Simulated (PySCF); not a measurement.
**Identify the compound**

An unknown has the formula C5H10O2Si. Its calculated NMR data are:

¹H NMR (500 MHz, computed): δ 4.94 (s, 3H), 4.01 (m, 1H), 2.38 (s, 3H), 1.87 (m, 1H), 1.54 (m, 1H), 0.92 (m, 1H).

¹³C{¹H} NMR (computed): δ 208.3 (C), 60.5 (CH), 35.2 (CH3), 30.9 (CH), 17.1 (CH2).

- geometry: GFN2-xTB
- NMR shieldings at PBE0/pcSseg-1/GIAO
- run in PySCF 2.14
- one conformer, isolated molecule, equivalent nuclei averaged, non-relativistic

References, each an isolated molecule treated in the same way: TMS for ¹H (σref 31.72), ¹³C (σref 186.93).

Question: Which of these isomers gave the spectra?
A. C=C1O[SiH2]CC[C@H]1O
B. C/C=C(\C)[SiH2]OC=O
C. C[Si@@H](C=O)OC1CC1
D. CC(=O)[C@@H]1C[C@@H]1O[SiH3]

Answer: D. 

- The formula gives 2 degrees of unsaturation (1 ring in the answer).
- 5 carbon signals for 5 carbons: no two carbons are equivalent.
- Carbon types of the structure: 1 × C, 2 × CH, 1 × CH2, 1 × CH3, leaving 3 H on heteroatoms.
- δC 208.3: ketone carbonyl carbon; the double bond to the heteroatom, with no lone-pair donor beside it, deshields it most.
- δC 60.5, 30.9, 17.1: three-membered-ring carbon.
- δC 35.2: methyl carbon α to a carbonyl; the adjacent C=O deshields it moderately.
- δH 4.01, 1.87, 1.54, 0.92: hydrogen on a three-membered-ring carbon.
- δH 2.38: hydrogen on a methyl carbon α to a carbonyl; α to C=O.

The others: C[Si@@H](C=O)OC1CC1 would give 8 signals for carbon-bound and other non-exchanging H, not 6; C=C1O[SiH2]CC[C@H]1O would give 9 signals for carbon-bound and other non-exchanging H, not 6; C/C=C(\C)[SiH2]OC=O would give 5 signals for carbon-bound and other non-exchanging H, not 6.

Shifts are as computed. Against solution values, carbons near 30 ppm lie about +3 ppm off and those near 130 ppm about +5 ppm. Of 1309 compounds with measured shifts, 239 miss one by over three times the rms of a fit or turn the order of signals round; such compounds aren't used in these exercises. No couplings were computed; multiplicities are counted from neighbouring protons, with m where these are inequivalent, close in shift, in a saturated or five-membered ring or joined by F or P, and br s for small geminal =CH2 splittings.

Time and hardware: 4 timed runs behind this (PBE0/pcSseg-1 NMR shielding; inputs of 18 atoms) took 39 to 72 s of wall time each, on one thread of various Arm Neoverse processors. The hosts were shared with other jobs.
